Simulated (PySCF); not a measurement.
Start geometry of `CS(=O)(=O)C1=C[C@@H]2C=C[C@H]1C2` from GFN2-xTB (Å):
```
atom  x, y, z in Å
C1     2.7669   -0.2232    0.5935
S2     1.9160    0.0394   -1.0144
O3     2.0371   -1.1671   -1.7876
O4     2.4213    1.2771   -1.5917
C5     0.2181    0.2225   -0.5569
C6    -0.4899    1.3435   -0.3837
C7    -1.8510    0.9074    0.1131
C8    -1.6056    0.3170    1.4886
C9    -0.9109   -0.7875    1.3466
C10   -0.6632   -0.9500   -0.1563
C11   -2.0124   -0.4035   -0.6798
H12    3.8102   -0.3290    0.4066
H13    2.5452    0.6969    1.1789
H14    2.3128   -1.0786    1.0610
H15   -0.1778    2.3424   -0.5318
H16   -2.6505    1.6645    0.0458
H17   -1.9635    0.7762    2.4008
H18   -0.5377   -1.4631    2.0744
H19   -0.3185   -1.9211   -0.5182
H20   -2.8859   -0.9926   -0.3801
H21   -2.0320   -0.2488   -1.7762
```

What comes out of this run: PySCF 2.14.0, PBE0-D3(BJ)/def2-SVP geometry optimisation, gas phase?

```
atom  x, y, z in Å
C1     2.7945   -0.2736    0.4570
S2     1.8867    0.0897   -1.0369
O3     1.9847   -1.0855   -1.9005
O4     2.3146    1.4072   -1.4984
C5     0.2235    0.2149   -0.4983
C6    -0.4684    1.3499   -0.3565
C7    -1.8543    0.9355    0.1453
C8    -1.6625    0.3375    1.5470
C9    -0.9633   -0.7926    1.4033
C10   -0.6758   -0.9540   -0.0936
C11   -2.0048   -0.3860   -0.6522
H12    3.8342   -0.4208    0.1321
H13    2.7158    0.5805    1.1401
H14    2.4039   -1.1947    0.9081
H15   -0.1073    2.3635   -0.5329
H16   -2.6433    1.6912    0.0468
H17   -2.0024    0.8060    2.4711
H18   -0.6059   -1.4650    2.1842
H19   -0.3436   -1.9382   -0.4440
H20   -2.8854   -0.9721   -0.3516
H21   -1.9853   -0.2423   -1.7426
```

The energy falls by 5.2 kcal/mol over 7 energy and gradient evaluations, the largest force component goes from 0.0376 to 2.3e-04 Eh/bohr, and the atoms move by 0.106 Å rms after alignment. The bond that changes most is C1–S2 (S-methyl carbon to sulfonyl sulfur), which shortens by 0.052 Å. Bonds longer at the end by more than 0.005 Å: 11 of 22; shorter: 5. Among the angles that change most is S2–C1–H13, from 104.5° to 109.0°. Rotational constants go from 2089, 726.5, 703.9 to 2084, 722.9, 699.9 MHz. The orientation of the end geometry is arbitrary; only internal coordinates are fixed.

The run used 208 basis functions and 50 SCF cycles in all.

Not checked by PBE0-D3(BJ)/def2-SVP frequencies. One conformer, not necessarily the lowest.

The PBE0-D3(BJ)/def2-SVP geometry optimisation behind this (21 atoms in its input) took 3.2 min of wall time on one thread of Arm Neoverse V1, with a peak memory of 1 GiB. The host was shared with other jobs.
